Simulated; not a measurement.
Values are calculated unless marked as measured or tabulated.
Ionisation ladder of radium, from Ra LXVII to Ra LXXXVIII. Each ion is in the ground configuration listed by NIST, and IE = E(next ion) - E(this ion), with E = 0 for the bare nucleus. Level of theory: scalar-relativistic Kohn-Sham, LDA (Slater exchange, VWN5 correlation), spin-polarised, spherical densities, finite nucleus; open shells are filled with parallel spins first (spin-orbit coupling, left out, can overturn this in heavy ions); Fermi nuclear charge, rms radius 5.7211 fm (a radial shooting solver on a logarithmic mesh with Libxc functionals).

| species | configuration | E (hartree) | IE, Delta-SCF (eV) | -e(HOMO) (eV) | HOMO | <r> HOMO (bohr) | IE, NIST (eV) | kind | error (eV) |
|---|---|---|---|---|---|---|---|---|---|
| Ra LXVII | [Ar] 3d4 | -20336.0826 | 7648.8 | 7568.8 | 3d up | 0.136 | 7720 | theory | -71.2 |
| Ra LXVIII | [Ar] 3d3 | -20054.9953 | 7817.6 | 7737.1 | 3d up | 0.135 | 7890 | theory | -72.4 |
| Ra LXIX | [Ar] 3d2 | -19767.7051 | 7987.1 | 7906.3 | 3d up | 0.134 | 8080 | theory | -92.9 |
| Ra LXX | [Ar] 3d1 | -19474.1847 | 8157.1 | 8076.2 | 3d up | 0.134 | 8250 | theory | -92.9 |
| Ra LXXI | [Ar] | -19174.4158 | 8959.4 | 8890.0 | 3p | 0.149 | 8730 | theory | +229.4 |
| Ra LXXII | [Ne] 3s2 3p5 | -18845.1646 | 9109.8 | 9040.7 | 3p down | 0.149 | 8880 | theory | +229.8 |
| Ra LXXIII | [Ne] 3s2 3p4 | -18510.3848 | 9258.1 | 9190.1 | 3p down | 0.148 | 9040 | theory | +218.1 |
| Ra LXXIV | [Ne] 3s2 3p3 | -18170.1577 | 9449.7 | 9378.0 | 3p up | 0.148 | 9200 | theory | +249.7 |
| Ra LXXV | [Ne] 3s2 3p2 | -17822.8879 | 9603.0 | 9531.6 | 3p up | 0.147 | 10190 | theory | -587.0 |
| Ra LXXVI | [Ne] 3s2 3p1 | -17469.9837 | 9754.0 | 9683.8 | 3p up | 0.146 | 10360 | theory | -606.0 |
| Ra LXXVII | [Ne] 3s2 | -17111.5303 | 10753.3 | 10688.6 | 3s | 0.146 | 10720 | theory | +33.3 |
| Ra LXXVIII | [Ne] 3s1 | -16716.3543 | 10920.0 | 10855.0 | 3s up | 0.146 | 10890 | theory | +30.0 |
| Ra LXXIX | [Ne] | -16315.0501 | 23756 | 23565 | 2p | 0.0554 | 22900 | theory | +856.2 |
| Ra LXXX | [He] 2s2 2p5 | -15442.0251 | 24163 | 23973 | 2p down | 0.0551 | 23300 | theory | +863.0 |
| Ra LXXXI | [He] 2s2 2p4 | -14554.0496 | 24562 | 24376 | 2p down | 0.0548 | 23750 | theory | +812.0 |
| Ra LXXXII | [He] 2s2 2p3 | -13651.4141 | 25100 | 24901 | 2p up | 0.0545 | 24160 | theory | +939.9 |
| Ra LXXXIII | [He] 2s2 2p2 | -12729.0104 | 25517 | 25319 | 2p up | 0.0542 | 27830 | theory | -2313.0 |
| Ra LXXXIV | [He] 2s2 2p1 | -11791.2785 | 25926 | 25732 | 2p up | 0.0539 | 28370 | theory | -2444.2 |
| Ra LXXXV | [He] 2s2 | -10838.5211 | 29114 | 28958 | 2s | 0.0591 | 29050 | theory | +64.1 |
| Ra LXXXVI | [He] 2s1 | -9768.5975 | 29536 | 29377 | 2s up | 0.0588 | 29479.8 | theory | +56.6 |
| Ra LXXXVII | [He] | -8683.1553 | 117242 | 116604 | 1s | 0.0145 | 116853.5 | theory | +388.6 |
| Ra LXXXVIII | 1s1 | -4374.5894 | 119039 | 118397 | 1s up | 0.0144 | 118930 | theory | +109.1 |

Reference values: NIST Atomic Spectra Database (exp. = measured, semi-emp. = semi-empirical, theory = theoretical value adopted there). Errors are taken from the NIST values before rounding. The ionisation energy per charge of the ion left behind rises most, in proportion, at Ra LXXXVII ([He]), from 343.45 to 1347.6 eV. Open shells are spherical and high-spin; term and fine-structure splittings are not resolved. Spin-orbit splitting is averaged out at the scalar-relativistic level.

Timing: 22 timed runs behind this took 0.03 to 0.14 s of wall time each (median 0.1 s), on one thread (processor not recorded).
